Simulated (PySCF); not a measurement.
Removing the step error of a finite difference

System: acetonitrile (C₂H₃N), singlet, at a GFN2-xTB geometry. Level: PBE/6-31G*, polarisability in PySCF. Sums are taken with unrounded values, so a last digit can differ.

Second differences of the energy in a field along z gave a polarisability along z of 33.848 bohr³ at step 0.02 and 34.198 bohr³ at step 0.05 (atomic units).

Question: Extrapolate to zero step.

Answer: The leading error of a symmetric difference goes as h², so A(h) = A0 + c h². Then c = (34.198 - (33.848))/(0.05² - 0.02²) = 166 (atomic units) and A0 = 33.848 - c × 0.02² = 33.781 bohr³. The analytic value from the same program and level is 33.784 bohr³: the smaller step missed it by 0.064, the extrapolation by -0.003.
